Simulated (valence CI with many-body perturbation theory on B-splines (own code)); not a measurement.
# Bh²⁶⁺: electric-dipole lines

Computed by valence CI with perturbative core correlation (CI+MBPT): three valence electrons over a frozen Dirac-Fock core [Xe] 4f14 5d10, a basis of 7 s, 7 p, 7 d, 7 f, 4 g, 2 h functions for each j, with the one-electron correlation potential Σ1 (screened to all orders), the two-electron term Σ2, the three-electron term Σ3, Breit, model QED; selected single and double excitations, second order for the rest, scaled by the run's own slope (own B-spline code, finite nucleus).

No measured spectrum was set against this ion. As an estimate, large intervals hold to a few tenths of a per cent, small ones and those within an open d or f shell to about a per cent. Excitations out of the core, of the other parity, are not computed and may begin above about 142 eV (a cautious bound); beyond it only levels of the ground parity were kept, without lifetimes. The start configuration was taken from a lighter ion of the sequence.

Lines 201 to 250 of 518 in falling wavelength, among levels below 1146700 cm⁻¹, chosen from the strongest by gf and those to the six lowest levels. Wavelengths and rates use the calculated energies. Electric multipoles are in the length gauge, E1 and E2 with the static RPA response of the core. Weak lines are less certain than strong ones. Lines between different terms over intervals too small for the method are left out, as are lines whose strength nearly cancels. Where a level lies close to another of its J and parity, the split of strength between their lines is uncertain. The highest levels of a list are the least certain.

Levels are named by their leading jj configuration (3d3/2^4 stands for four electrons in 3d with j = 3/2), which in mixed levels can hold well under half, so a name can repeat and another be missing. Letters in brackets count levels of one name in rising energy.

| λ vac (nm) | Upper | Lower | A (s⁻¹) | log gf | Branch % |
| --- | --- | --- | --- | --- | --- |
| 12.16 | (5f5/2^2 6p3/2) J=3/2 [a] | (5f5/2^2 6s) J=5/2 | 3.18e+10 | -0.55 | 16.8 |
| 12.16 | (5f5/2 5f7/2 6p3/2) J=9/2 [a] | (5f5/2 5f7/2 6s) J=9/2 [a] | 4.35e+10 | -0.02 | 23.0 |
| 12.16 | (5f7/2^2 6p3/2) J=13/2 | (5f7/2^2 6s) J=13/2 | 1.06e+11 | 0.52 | 57.1 |
| 12.15 | (5f5/2 5f7/2 6p3/2) J=5/2 [a] | (5f5/2 5f7/2 6s) J=7/2 [b] | 5.04e+10 | -0.17 | 25.9 |
| 12.15 | (5f5/2 5f7/2 6p3/2) J=9/2 [b] | (5f5/2 5f7/2 6s) J=7/2 [b] | 8.17e+09 | -0.74 | 4.3 |
| 12.15 | (5f5/2 5f7/2 6p3/2) J=11/2 [a] | (5f5/2 5f7/2 6s) J=9/2 [a] | 8.83e+10 | 0.37 | 47.5 |
| 12.14 | (5f5/2 5f7/2 6p3/2) J=7/2 [a] | (5f5/2 5f7/2 6s) J=9/2 [b] | 2.21e+10 | -0.41 | 11.5 |
| 12.14 | (5f7/2^2 6p3/2) J=11/2 [b] | (5f7/2^2 6s) J=11/2 | 9.10e+10 | 0.38 | 48.0 |
| 12.12 | (5f5/2 5f7/2 6p3/2) J=11/2 [b] | (5f5/2 5f7/2 6s) J=9/2 [b] | 1.25e+11 | 0.52 | 67.5 |
| 12.12 | (5f5/2 5f7/2 6p3/2) J=7/2 [b] | (5f5/2 5f7/2 6s) J=9/2 [b] | 2.72e+10 | -0.32 | 14.3 |
| 12.11 | (5f5/2 5f7/2 6p3/2) J=9/2 [a] | (5f5/2 5f7/2 6s) J=11/2 [a] | 3.71e+10 | -0.09 | 19.6 |
| 12.11 | (5f5/2^2 6p3/2) J=5/2 [a] | (5f5/2^2 6s) J=3/2 | 7.91e+09 | -0.98 | 4.0 |
| 12.11 | (5f5/2 5f7/2 6p3/2) J=5/2 [a] | (5f5/2 5f7/2 6s) J=5/2 [a] | 2.95e+10 | -0.41 | 15.2 |
| 12.10 | (5f5/2 5f7/2 6p3/2) J=11/2 [a] | (5f5/2 5f7/2 6s) J=11/2 [a] | 7.94e+10 | 0.32 | 42.7 |
| 12.10 | (5f5/2 5f7/2 6p3/2) J=9/2 [c] | (5f5/2 5f7/2 6s) J=7/2 [b] | 8.63e+10 | 0.28 | 46.5 |
| 12.10 | (5f5/2 5f7/2 6p3/2) J=5/2 [b] | (5f5/2 5f7/2 6s) J=7/2 [b] | 6.15e+10 | -0.09 | 32.8 |
| 12.09 | (5f7/2^2 6p3/2) J=11/2 [a] | (5f7/2^2 6s) J=13/2 | 1.50e+10 | -0.40 | 8.1 |
| 12.09 | (5f5/2^2 6p3/2) J=7/2 [a] | (5f5/2^2 6s) J=7/2 | 1.15e+11 | 0.31 | 60.1 |
| 12.09 | (5f5/2 5f7/2 6p3/2) J=3/2 [c] | (5f5/2 5f7/2 6s) J=1/2 | 5.71e+10 | -0.30 | 30.5 |
| 12.09 | (5f7/2^2 6p3/2) J=7/2 [a] | (5f7/2^2 6s) J=7/2 | 1.10e+11 | 0.28 | 58.3 |
| 12.08 | (5f5/2 5f7/2 6p3/2) J=9/2 [b] | (5f5/2 5f7/2 6s) J=9/2 [b] | 1.38e+10 | -0.52 | 7.3 |
| 12.08 | (5f5/2 6s 6p3/2) J=7/2 [b] | (5f5/2^3) J=5/2 | 2.03e+10 | -0.45 | 7.6 |
| 12.07 | (5f5/2^2 6p3/2) J=1/2 | (5f5/2^2 6s) J=3/2 | 1.95e+11 | -0.07 | 99.0 |
| 12.07 | (5f7/2^2 6p3/2) J=11/2 [a] | (5f7/2^2 6s) J=9/2 | 1.30e+11 | 0.53 | 70.3 |
| 12.07 | (5f5/2 5f7/2 6p3/2) J=3/2 [a] | (5f5/2^2 6s) J=1/2 | 1.56e+10 | -0.86 | 8.2 |
| 12.07 | (5f5/2^2 6p3/2) J=3/2 [a] | (5f5/2^2 6s) J=3/2 | 1.37e+11 | 0.08 | 72.6 |
| 12.06 | (5f5/2 5f7/2 6p3/2) J=13/2 [b] | (5f5/2 5f7/2 6s) J=13/2 | 9.46e+10 | 0.46 | 50.9 |
| 12.06 | (5f5/2^2 6p3/2) J=3/2 [b] | (5f5/2 5f7/2 6s) J=5/2 [a] | 1.52e+10 | -0.88 | 8.2 |
| 12.06 | (5f5/2^2 6p3/2) J=9/2 | (5f5/2^2 6s) J=7/2 | 7.61e+10 | 0.22 | 40.5 |
| 12.05 | (5f5/2 5f7/2 6p3/2) J=5/2 [b] | (5f5/2 5f7/2 6s) J=5/2 [a] | 9.17e+10 | 0.08 | 48.8 |
| 12.05 | (5f7/2^2 6p3/2) J=3/2 [a] | (5f7/2^2 6s) J=3/2 | 1.40e+11 | 0.09 | 74.9 |
| 12.04 | (5f7/2^2 6p3/2) J=9/2 [a] | (5f7/2^2 6s) J=9/2 | 8.12e+10 | 0.25 | 42.7 |
| 12.04 | (5f5/2 5f7/2 6p3/2) J=11/2 [c] | (5f5/2 5f7/2 6s) J=13/2 | 4.77e+10 | 0.09 | 24.9 |
| 12.04 | (5f5/2 5f7/2 6p3/2) J=5/2 [c] | (5f5/2 5f7/2 6s) J=3/2 [b] | 4.23e+10 | -0.26 | 22.4 |
| 12.04 | (5f5/2 5f7/2 6p3/2) J=9/2 [c] | (5f5/2 5f7/2 6s) J=9/2 [b] | 4.38e+10 | -0.02 | 23.6 |
| 12.03 | (5f5/2 5f7/2 6p3/2) J=7/2 [a] | (5f5/2 5f7/2 6s) J=7/2 [a] | 2.12e+10 | -0.43 | 11.0 |
| 12.03 | (5f5/2 5f7/2 6p3/2) J=3/2 [b] | (5f5/2 5f7/2 6s) J=5/2 [b] | 1.50e+10 | -0.88 | 8.0 |
| 12.02 | (5f5/2 5f7/2 6p3/2) J=3/2 [b] | (5f5/2 5f7/2 6s) J=3/2 [a] | 1.02e+11 | -0.05 | 54.1 |
| 12.02 | (5f5/2 5f7/2 6p3/2) J=7/2 [d] | (5f5/2 5f7/2 6s) J=5/2 [b] | 1.27e+11 | 0.34 | 67.4 |
| 12.02 | (5f7/2^2 6p3/2) J=7/2 [b] | (5f7/2^2 6s) J=5/2 | 1.49e+11 | 0.41 | 79.5 |
| 12.02 | (5f5/2^2 6p3/2) J=11/2 | (5f5/2^2 6s) J=9/2 | 1.75e+11 | 0.66 | 96.1 |
| 12.01 | (5f5/2 6s 6p3/2) J=3/2 [b] | (5f5/2^3) J=5/2 | 2.11e+10 | -0.74 | 7.8 |
| 12.01 | (5f5/2 5f7/2 6p3/2) J=13/2 [a] | (5f5/2 5f7/2 6s) J=11/2 [a] | 1.70e+11 | 0.71 | 92.3 |
| 12.01 | (5f5/2 5f7/2 6p3/2) J=5/2 [d] | (5f5/2 5f7/2 6s) J=3/2 [b] | 6.56e+10 | -0.07 | 34.3 |
| 12.01 | (5f5/2^2 6p3/2) J=7/2 [b] | (5f5/2^2 6s) J=5/2 | 1.42e+11 | 0.39 | 75.5 |
| 12.01 | (5f5/2 5f7/2 6p3/2) J=7/2 [b] | (5f5/2 5f7/2 6s) J=7/2 [a] | 5.53e+10 | -0.02 | 29.1 |
| 12.01 | (5f7/2^2 6p3/2) J=11/2 [b] | (5f7/2^2 6s) J=13/2 | 4.04e+10 | 0.02 | 21.3 |
| 12.01 | (5f5/2 5f7/2 6p3/2) J=7/2 [a] | (5f5/2 5f7/2 6s) J=9/2 [a] | 7.16e+10 | 0.09 | 37.1 |
| 11.99 | (5f7/2^2 6p3/2) J=5/2 [b] | (5f7/2^2 6s) J=3/2 | 7.15e+10 | -0.03 | 38.0 |
| 11.99 | (5f5/2 5f7/2 6p3/2) J=7/2 [c] | (5f5/2 5f7/2 6s) J=7/2 [b] | 1.86e+10 | -0.49 | 9.7 |

Run time: the calculation behind this took 2 min of wall time on one thread of Intel Xeon at 2.3 GHz. The host was shared, so the time is rough.
